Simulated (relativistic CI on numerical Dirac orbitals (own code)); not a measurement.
What each ingredient does to the levels of Ac46+

Base calculation: Dirac-Coulomb-Breit CI, separate exchange-only KLI orbitals for each configuration, a model potential for QED, unscaled Slater integrals.

CI space (outside the closed core [Ar] 3d10): 4s²4p⁶4d⁷, 4s²4p⁶4d⁶4f, 4s²4p⁵4d⁸, 4s²4p⁵4d⁷4f, 4s4p⁶4d⁸, 4s4p⁶4d⁷4f, 4s²4p⁶4d⁶5s, 4s²4p⁶4d⁵4f5s, 4s²4p⁶4d⁶5p, 4s²4p⁵4d⁷5s, 4s²4p⁶4d⁶5f, 4p⁶4d⁸4f, 4s²4p⁶4d⁵5s5p, 4s4p⁶4d⁷5s, 4s²4p⁶4d⁶6s, 4p⁶4d⁹, 4p⁵4d¹⁰, 4p⁵4d⁹4f, 4s²4p⁶4d⁵5s², 4s²4p⁶4d⁴4f5s², 4s²4p⁵4d⁵4f5s², 4s4p⁶4d⁵4f5s², 4p⁶4d⁸5s, 4p⁵4d⁹5s, 4p⁵4d⁸4f5s, 4p⁶4d⁷5s², 4p⁶4d⁶4f5s², 4p⁵4d⁸5s², 4p⁵4d⁷4f5s². Double excitations out of closed p, d and f shells are left out; levels of such configurations are missing from the list, as are those of other unlisted configurations, and high levels can miss mixing partners.

The lowest level and the first level of each name with at least 55 % of one term (blank where a level has no safe partner in the second run):

```
            Level  Base (cm⁻¹)  Shift (cm⁻¹)
  4s²4p⁶4d⁷ ⁴F9/2            0             0
  4s²4p⁶4d⁷ ⁴F7/2       363159         -1710
  4s²4p⁶4d⁷ ⁴P5/2       415239         -2819
 4s²4p⁶4d⁷ ²H11/2       428548         +1034
  4s²4p⁶4d⁷ ²F7/2       459848         -1290
  4s²4p⁶4d⁷ ²F5/2       476534         -2310
  4s²4p⁶4d⁷ ²D3/2       561799         -8004
  4s²4p⁶4d⁷ ⁴F5/2       759855         -4285
  4s²4p⁶4d⁷ ²H9/2       798075         -1435
4s²4p⁵4d⁸ ⁴G°11/2      2200814        -28358
```

At this charge energies of transitions that change n are usually good to better than 1 %, and those within a shell (Δn = 0) to a few per cent.

Question: One thing was changed in a second run, which moved the levels as shown. Which?
A. Breit term removed
B. only the first 3 configurations
C. QED terms removed

Answer: B. Only the first 3 configurations. With fewer configurations the levels that remain lose their mixing partners.

LS names give the leading component of a level, which can be under half, so a name can repeat, a term be missing and a line seem to break the LS rules.

Timing: of two timed runs behind this, the shorter needed 0.61 s of wall time and the longer 11 s, on one thread of Intel Xeon 6975P-C (Granite Rapids). The hosts were shared with other jobs, which can slow a run.
